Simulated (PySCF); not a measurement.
# Frontier levels across methods

Species: C4H2AlF.
Geometry (PBE0-D3(BJ)/def2-SVP, Å), atoms numbered from 1 in this order:
```
atom  x, y, z in Å
C1     2.2615    1.5503    0.9279
C2     1.4712    0.7799    0.4074
Al3    0.2398   -0.4161   -0.3874
F4     0.6868   -1.1845   -1.7891
C5    -1.4677   -0.7793    0.3448
C6    -2.5641   -1.0007    0.8331
H7     2.9616    2.2284    1.3849
H8    -3.5326   -1.1982    1.2610
```

Basis pcSseg-2 throughout (PySCF), one geometry. Isolated species at its PBE0-D3(BJ)/def2-SVP geometry, gas phase.

Question: How do the orbital energies, the gap and the dipole change with the method?

Answer: 
| method | kind | HOMO (eV) | LUMO (eV) | gap (eV) | μ (D) | SCF cycles |
| --- | --- | --- | --- | --- | --- | --- |
| BLYP | GGA | -7.02 | -2.50 | 4.53 | 2.14 | 17 |
| B97-D | GGA | -7.12 | -2.48 | 4.64 | 2.12 | 17 |
| KT3 | GGA | -7.17 | -2.54 | 4.63 | 2.14 | 17 |
| OPBE | GGA | -7.18 | -2.33 | 4.84 | 2.10 | 17 |
| KT2 | GGA | -7.19 | -2.70 | 4.49 | 2.20 | 17 |
| PBE | GGA | -7.21 | -2.62 | 4.60 | 2.16 | 17 |
| BP86 | GGA | -7.29 | -2.69 | 4.60 | 2.15 | 15 |
| LDA | LDA | -7.42 | -2.90 | 4.53 | 2.23 | 16 |
| B97-2 | global hybrid | -8.13 | -1.79 | 6.34 | 2.21 | 14 |
| B3LYP | global hybrid | -8.15 | -2.03 | 6.12 | 2.22 | 14 |
| PBE0 | global hybrid | -8.42 | -1.81 | 6.61 | 2.24 | 14 |
| mPW1PW91 | global hybrid | -8.43 | -1.80 | 6.63 | 2.24 | 14 |
| BHandHLYP | global hybrid | -9.43 | -0.98 | 8.45 | 2.31 | 13 |
| CAM-B3LYP | range-separated hybrid | -9.77 | -0.85 | 8.92 | 2.23 | 13 |
| wB97X-D | range-separated hybrid | -10.29 | -0.10 | 10.19 | 2.23 | 14 |
| HF | Hartree–Fock | -11.03 | 1.14 | 12.16 | 2.39 | 12 |
| LC-wPBE | range-separated hybrid | -11.23 | 0.29 | 11.52 | 2.19 | 15 |

The HOMO spans 4.21 eV, from BLYP down to LC-wPBE, and the gap runs from 4.49 eV (KT2) to 12.16 eV (HF). Over the methods BLYP (0 %), B97-D (0 %), KT3 (0 %), OPBE (0 %), KT2 (0 %), PBE (0 %), BP86 (0 %), LDA (0 %), B97-2 (21 %), B3LYP (20 %), PBE0 (25 %), mPW1PW91 (25 %), BHandHLYP (50 %), HF (100 %), a straight line through the gap against the share of exact exchange rises by 0.76 eV for each 10 % (correlation coefficient 0.999). The dipole ranges from 2.10 D (OPBE) to 2.39 D (HF). This basis has no diffuse functions.

Cost: 17 timed runs behind this (inputs of 8 atoms) needed 11 to 32 s of wall time each (median 24 s), on one thread of Arm Neoverse V2. Of these: HF/pcSseg-2 NMR shielding, 11 s; PBE0/pcSseg-2 NMR shielding, 18 s; LDA/pcSseg-2 NMR shielding, 21 s; OPBE/pcSseg-2 NMR shielding, 25 s; KT3/pcSseg-2 NMR shielding, 25 s; LC-wPBE/pcSseg-2 NMR shielding, 32 s. The times give a sense of scale, and aren't a controlled comparison. The hosts were shared with other jobs.
